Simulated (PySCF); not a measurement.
Input for PySCF:
```python
from pyscf import gto, scf, mcscf
import numpy

mol = gto.M(
    atom='''
B    -0.92020316    0.18484360    0.58092691
H    -1.80966207    0.20484136    1.35984975
O     0.11359493   -0.63239614    0.75520994
Si    1.01069478   -1.75604023    1.47499820
H     2.28584961   -1.09744656    1.75585328
H     1.16487807   -3.26745523    0.10258003
H     0.38390378   -2.23249074    2.71126784
O    -0.98433792    0.99855149   -0.46793647
Si   -0.29629621    1.54140216   -1.82843067
H    -0.09648146    2.96869339   -1.57927905
H    -1.29383413    1.26228468   -2.86091199
H     0.97477809    0.88121263   -2.13624699
''',
    basis='6-31g',
    verbose=4,
)

mf = scf.RHF(mol)
mf.kernel()
mc = mcscf.CASSCF(mf, 2, 2)
mc.fix_spin_(ss=0.0)
mc = mc.state_average_([0.5, 0.5])
mc.kernel()
```

**Question.** Estimate the SCF-reference Mulliken (on the basis functions themselves) charges in atom order that PySCF with SA2-CASSCF(2,2)/6-31G returns for this input.

**Answer.** B1 0.96, H2 -0.11, O3 -1.04, Si4 1.17, H5 -0.19, H6 -0.17, H7 -0.20, O8 -1.01, Si9 1.22, H10 -0.20, H11 -0.20, H12 -0.22

**Question.** Give the number of basis functions at the level SA2-CASSCF(2,2)/6-31G.

**Answer.** 67

**Question.** What total energy of the lowest state does SA2-CASSCF(2,2)/6-31G give?

**Answer.** -1512.474476 Ry

**Question.** What SCF-reference HOMO energy does SA2-CASSCF(2,2)/6-31G give?

**Answer.** -10.85 eV

**Question.** Estimate the SCF-reference dipole moment that SA2-CASSCF(2,2)/6-31G returns for this input.

**Answer.** 1.45 D
